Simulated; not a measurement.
Problem. Np, 93 electrons, occupied as [Rn] 5f5 7s2 (not the ground configuration). Method: scalar-relativistic Kohn-Sham, PBE, spin-polarised, spherical densities, point nucleus; open shells are filled with parallel spins first (spin-orbit coupling, left out, can overturn this in heavy ions); computed with a radial shooting solver on a logarithmic mesh with Libxc functionals. Some entries of the table are withheld. Estimate them.

| orbital | occ. | eigenvalue (eV) | <r> (bohr) |
|---|---|---|---|
| 1s down | 1 | -119225.8 | 0.01341 |
| 1s up | 1 | -119225.8 | 0.01341 |
| 2s up | 1 | -22381.40 | 0.05633 |
| 2s down | 1 | -22381.39 | 0.05633 |
| 2p up | 3 | -18507.16 | 0.05269 |
| 2p down | 3 | -18507.15 | 0.05269 |
| 3s up | 1 | -5668.440 | 0.1454 |
| 3s down | 1 | -5668.017 | 0.1454 |
| 3p up | 3 | -4596.564 | 0.1500 |
| 3p down | 3 | -4596.121 | 0.1500 |
| 3d up | 5 | -3686.083 | 0.1365 |
| 3d down | 5 | -3685.741 | 0.1365 |
| 4s up | 1 | -1451.396 | 0.3145 |
| 4s down | 1 | -1451.118 | 0.3145 |
| 4p up | 3 | -1101.631 | 0.3394 |
| 4p down | 3 | -1101.403 | 0.3394 |
| 4d up | 5 | -756.2248 | 0.3520 |
| 4d down | 5 | -755.9754 | 0.3520 |
| 4f up | 7 | -392.0994 | 0.3474 |
| 4f down | 7 | -391.6947 | 0.3473 |
| 5s up | 1 | -321.8534 | 0.6534 |
| 5s down | 1 | -320.4553 | 0.6521 |
| 5p up | 3 | -213.5461 | 0.7371 |
| 5p down | 3 | -211.6525 | 0.7351 |
| 5d up | 5 | -101.3079 | (1) |
| 5d down | 5 | -98.8836 | (2) |
| 6s up | 1 | (3) | 1.446 |
| 6s down | 1 | (4) | 1.456 |
| 6p up | 3 | -22.5564 | 1.804 |
| 6p down | 3 | -20.4630 | 1.835 |
| 7s up | 1 | -3.9739 | 4.124 |
| 7s down | 1 | -3.5584 | 4.304 |
| 5f up | 5 | -2.1677 | 1.499 |

Solution. 
(1) 5d up <r> (bohr): 0.8653
(2) 5d down <r> (bohr): 0.8624
(3) 6s up eigenvalue (eV): -48.0585
(4) 6s down eigenvalue (eV): -45.3771

Run time: the calculation behind this took 0.51 s of wall time on one thread (processor not recorded).
